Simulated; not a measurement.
Reactions of `C[N](C)[Ti]([F])([N](C)C)[N](C)C`.

Program: an electronic-structure code. Geometries: PBE0-D4/def2-TZVP. ΔE: electronic, gas phase. CBS: MP2 limit from def2 TZ/QZ plus the TZ coupled-cluster correction, frozen cores. This one scheme is used for every species. DFT in def2-TZVPP. For Ti outer-core shells are correlated without core-valence functions, which leaves a few kJ/mol of doubt a bond. Scalar relativity is left out up to krypton. One conformer a species, not always the lowest.

```tsv
reaction	HF/CBS(def2) (eV)	PBE-D4 (eV)	B2PLYP (eV)	PBE0-D4 (eV)
`C[N](C)[Ti]([F])([N](C)C)[N](C)C` + `CCCC(N)=O` → `C[N](C)[Ti]([NH2])([F])[N](C)C` + `CCCC(=O)N(C)C`	-0.05	0.01	0.00	-0.01
`C[N](C)[Ti]([F])([N](C)C)[N](C)C` + `BB(Cl)OC` → `C[N](C)[Ti]([Cl])([N](C)C)[N](C)C` + `BB(F)OC`	-0.56	-0.38	-0.54	-0.46
`C[N](C)[Ti]([F])([N](C)C)[N](C)C` + `CC1=CC(C(F)(F)F)=[O+][Ti-]([OH])([OH])([OH])[O]1` → `C[N](C)[Ti]([OH])([N](C)C)[N](C)C` + `CC1=CC(C(F)(F)F)=[O+][Ti-]([OH])([OH])([F])[O]1`	0.16	0.14	0.17	0.15
`C[N](C)[Ti]([F])([N](C)C)[N](C)C` + `N[Si]N` → `C[N](C)[Ti]([NH2])([F])[N](C)C` + `CN(C)[Si]N`	0.06	0.11	0.12	0.11
```

(1) Give the CCSD(T)/CBS values in the same order. (An estimate is asked.)

Largest T1 diagnostic: 0.022, for `C[N](C)[Ti]([Cl])([N](C)C)[N](C)C`.

## Answers

(1) The calculation gave: 0.01, -0.59, 0.16, 0.16 eV.

Wall times of runs on species here: PBE0-D4/def2-TZVP vibrational analysis (4 runs), 27 s to 3.4 min each. They ran on 2 to 4 threads of AMD EPYC 7R13 or Arm Neoverse V1, plus one NVIDIA H100 GPU for one of the runs. Shared hosts and GPUs; development build.
